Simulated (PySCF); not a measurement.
A ladder of Hamiltonians for Rn⁶⁸⁺ (radon, charge +68)

Occupied: 1s1/2, 2s1/2, 2p1/2, 2p3/2, 3s1/2, 3p1/2, 3p3/2. Hartree-Fock calculated with PySCF 2.14 in an uncontracted even-tempered set (16 s from 11 bohr⁻², ratio 2.7; 14 p from 13 bohr⁻², ratio 2.7), Gaussian nucleus throughout. NR is non-relativistic, sf-X2C the spin-free one-electron X2C Hamiltonian, X2C adds the bare one-electron spin-orbit term, X2C-SNSO screens it by Boettger's factors, DC is four-component Dirac-Coulomb, and the Gaunt and Breit terms are added at first order (total energies over the DC spinors, levels after relaxing the spinors in that mean field). QED terms are absent. Levels marked empty are virtual spinors of this ion; the basis has s and p functions only, so 3d, which can lie below the n = 4 levels, is absent.

```
Hamiltonian  E (hartree)  E − E(DC) (hartree)  CPU seconds
         NR  -16584.9038            1665.3097         0.44
     sf-X2C  -18188.6038              61.6097         0.33
        X2C  -18241.9589               8.2546         0.33
   X2C-SNSO  -18239.2262              10.9874         0.33
         DC  -18250.2136               0.0000           17
   DC+Gaunt  -18222.4029              27.8106           28
   DC+Breit  -18225.0544              25.1592           79
```

Task: Give the 2p spin-orbit interval with each Hamiltonian that has one.

Result: X2C 2879; X2C-SNSO 2800; DC 2801; DC+Gaunt 2772; DC+Breit 2772 (eV).

| level (eV) | NR | sf-X2C | X2C | X2C-SNSO | DC | DC+Gaunt | DC+Breit |
| --- | --- | --- | --- | --- | --- | --- | --- |
| 1s1/2 | -93383.3 | -104607.0 | -104556.5 | -104559.1 | -104710.5 | -104292.7 | -104323.6 |
| 2s1/2 | -20434.4 | -23641.8 | -23626.8 | -23627.6 | -23651.2 | -23601.7 | -23605.8 |
| 2p1/2 | -19938.1 | -20920.7 | -23022.1 | -22960.2 | -22977.9 | -22898.1 | -22905.2 |
| 2p3/2 | -19938.1 | -20920.7 | -20143.3 | -20160.2 | -20177.0 | -20126.2 | -20133.5 |
| 3s1/2 | -8295.8 | -9274.4 | -9269.9 | -9270.1 | -9276.0 | -9263.8 | -9265.2 |
| 3p1/2 | -8083.2 | -8468.6 | -9016.7 | -9000.8 | -9005.6 | -8985.7 | -8988.0 |
| 3p3/2 | -8083.2 | -8468.6 | -8260.5 | -8265.1 | -8269.0 | -8256.0 | -8258.4 |
| 4s1/2 (empty) | -4352.1 | -4726.6 | -4725.5 | -4725.6 | -4727.6 | -4723.0 | -4723.6 |
| 4p1/2 (empty) | -4261.6 | -4429.1 | -4631.2 | -4625.4 | -4627.1 | -4619.7 | -4620.7 |
| 4p3/2 (empty) | -4261.6 | -4429.1 | -4352.6 | -4354.3 | -4355.5 | -4350.7 | -4351.7 |

Weight of the small component: 1s1/2 0.109, 2s1/2 0.0258, 2p1/2 0.0258, 2p3/2 0.0225, 3s1/2 0.00984, 3p1/2 0.00974, 3p3/2 0.00885, 4s1/2 0.00458, 4p1/2 0.00470, 4p3/2 0.00429.

Koopmans' value for the highest occupied level at DC+Breit: 8258.4 eV, against an ionisation energy of 8260 ± 50 eV (theoretical estimate listed by NIST; NIST Atomic Spectra Database, ionization energies); the former lacks relaxation, correlation, QED and recoil.

The whole ladder took 130 s of wall time on 1 thread of Neoverse-N1 (shared host), launched as `OMP_NUM_THREADS=1 python relrun2.py TASK.json OUT` (a driver that calls PySCF for each Hamiltonian).
